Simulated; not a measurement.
Reactions of CH₃FMoS₂, SMILES `[CH3][Mo]([F])(=[S])=[S]`.

Computed with an electronic-structure code on PBE0-D4/def2-TZVP structures; ΔE is electronic, products minus reactants. CCSD(T)/CBS adds triple-zeta CCSD(T) − MP2 to the extrapolated MP2 energy (def2 sets, frozen cores). This one scheme is used for every species. Functionals use def2-TZVPP. Elements past krypton have def2 core potentials. For Mo outer-core shells are correlated without core-valence functions, which leaves a few kJ/mol of doubt a bond. One conformer a species, not always the lowest.

```json
{"reaction": "`[CH3][Mo]([F])(=[S])=[S]` + H₂O → `[CH3][Mo]([OH])(=[S])=[S]` + H–F", "CCSD(T)/def2-SVP (kJ/mol)": "17", "MP2/CBS(def2) (kJ/mol)": "14", "ωB97X-V (kJ/mol)": "24"}
{"reaction": "`[CH3][Mo]([F])(=[S])=[S]` + NH₃ → `[NH2][Mo]([F])(=[S])=[S]` + CH₄", "CCSD(T)/def2-SVP (kJ/mol)": "-99", "MP2/CBS(def2) (kJ/mol)": "-89", "ωB97X-V (kJ/mol)": "-89"}
{"reaction": "`[CH3][Mo]([F])(=[S])=[S]` + HCl → `[CH3][Mo](=[S])(=[S])[Cl]` + H–F", "CCSD(T)/def2-SVP (kJ/mol)": "-9", "MP2/CBS(def2) (kJ/mol)": "-54", "ωB97X-V (kJ/mol)": "-1"}
{"reaction": "`[CH3][Mo]([F])(=[S])=[S]` + `NBCl` → `[NH2][Mo]([F])(=[S])=[S]` + `CBCl`", "CCSD(T)/def2-SVP (kJ/mol)": "47", "MP2/CBS(def2) (kJ/mol)": "42", "ωB97X-V (kJ/mol)": "43"}
{"reaction": "`[CH3][Mo]([F])(=[S])=[S]` + HCl → `[F][Mo](=[S])(=[S])[Cl]` + CH₄", "CCSD(T)/def2-SVP (kJ/mol)": "-131", "MP2/CBS(def2) (kJ/mol)": "-156", "ωB97X-V (kJ/mol)": "-126"}
{"reaction": "`[CH3][Mo]([F])(=[S])=[S]` + H₂O → `[OH][Mo]([F])(=[S])=[S]` + CH₄", "CCSD(T)/def2-SVP (kJ/mol)": "-109", "MP2/CBS(def2) (kJ/mol)": "-93", "ωB97X-V (kJ/mol)": "-105"}
{"reaction": "`[CH3][Mo]([F])(=[S])=[S]` + H–F → `[F][Mo]([F])(=[S])=[S]` + CH₄", "CCSD(T)/def2-SVP (kJ/mol)": "-123", "MP2/CBS(def2) (kJ/mol)": "-102", "ωB97X-V (kJ/mol)": "-124"}
```

Task: Give the CCSD(T)/CBS values in the same order. (Estimate.)

Result: the program gave: 18, -82, -24, 47, -128, -89, -102 kJ/mol.

Largest T1 diagnostic: 0.025, for `[CH3][Mo]([F])(=[S])=[S]`, so its coupled-cluster energy is less sure.

Wall times of runs on species here (2 to 9 atoms): PBE0-D4/def2-TZVPP single point (14 runs), 0.15 to 4.9 s each; CCSD(T)/def2-SVP single point (14 runs), 0.1 to 16 s each; wB97X-V/def2-TZVPP single point (14 runs), 0.4 to 13 s each; PBE0-D4/def2-TZVP relaxation (14 runs), 0.65 to 38 s each; CCSD(T)/def2-TZVPP single point (14 runs), 0.25 s to 6.5 min each; PBE0-D4/def2-TZVP vibrational analysis (14 runs), 0.8 s to 3.2 min each. They ran on 2 to 4 threads of various AMD EPYC, Arm Neoverse and Intel Xeon processors (where recorded). Some hosts were shared with other jobs. The program was a development build.
